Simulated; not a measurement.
# A basis-limit estimate, worked out

An elementary step of CH$_{4}$F$_{4}$Si, singlet (SiF₄ ([F][Si]([F])([F])[F]) + CH₄ → CH₃F₃Si ([CH3][Si]([F])([F])[F]) + HF; bonds formed: Si1–C7, F2–H6; bonds broken: Si1–F2, H6–C7). “Start” is the structure reached by relaxing down from the saddle towards the reactants; PBE0-D4/def2-TZVP structures. The saddle:

```
atom    x (Å)    y (Å)    z (Å)
 Si1  -0.4940   0.3700  -0.7425
  F2   1.2775   0.8677  -0.8662
  F3  -0.3597  -0.3318  -2.1499
  F4  -1.9077  -0.2498  -0.3037
  F5  -0.8842   1.8984  -0.6893
  H6   1.0729   0.1847   0.1041
  C7   0.3023  -0.5274   0.9140
  H8  -0.3341  -0.0790   1.6749
  H9   1.3134  -0.5765   1.3516
 H10   0.0134  -1.5563   0.7069
```

Basis: def2-TZVPP and def2-QZVPP; cores frozen in the correlated methods.

Energies in eV:

| quantity | saddle | start |
| --- | --- | --- |
| Hartree–Fock, triple zeta (X = 3) | -19789.37601 | -19793.41412 |
| Hartree–Fock, quadruple zeta (X = 4) | -19790.21640 | -19794.28941 |
| MP2 correlation, X = 3 | -36.37986 | -35.39830 |
| MP2 correlation, X = 4 | -39.66998 | -38.64716 |
| CCSD(T) correlation, X = 3 | -37.88819 | -36.96969 |

**Question.** Work out the barrier at the basis limit: extrapolate Hartree–Fock as E(X) = E∞ + A exp(−7.88 √X) and the MP2 correlation as E(X) = E∞ + B X^−2.97 (the exponents that Neese and Valeev fitted for def2-TZVPP and QZVPP), then add CCSD(T) − MP2 in triple zeta.

**Answer.** Each step is linear, so take the differences first (saddle − start): Hartree–Fock 4.03811 (X = 3) and 4.07301 (X = 4); MP2 correlation -0.98156 and -1.02282; CCSD(T) correlation -0.91850.
Two points give E∞ = E(4) + w [E(4) − E(3)], with w = 1/(exp(7.88 (2 − √3)) − 1) = 0.1377 for Hartree–Fock and w = 1/((4/3)^2.97 − 1) = 0.7407 for the correlation.
Hartree–Fock: 4.07301 + 0.1377 × 0.03490 = 4.0778 eV.
MP2 correlation: -1.02282 + 0.7407 × (-0.04126) = -1.0534 eV.
CCSD(T) − MP2: -0.91850 − (-0.98156) = 0.0631 eV.
Sum: 4.0778 + (-1.0534) + 0.0631 = 3.0875 eV, or 71.20 kcal/mol. Plain CCSD(T) in triple zeta gives 3.1196 eV, so the larger basis shifts the result by -0.0321 eV.

No T1 diagnostic of these runs exceeds 0.012.

Labels in which every atom is bracketed show which atoms are joined, not bond orders.

For scale, one of the runs: CCSD(T)/def2-TZVPP, 253 basis functions, launched by `dft run in.yaml --threads 8 --pin off --events-out ev --progress --plain --max-ram 19148MiB`. Hardware: 8 CPU threads of an Intel Xeon, shared host. Wall time 3.4 min; peak host memory 6.2 GiB.
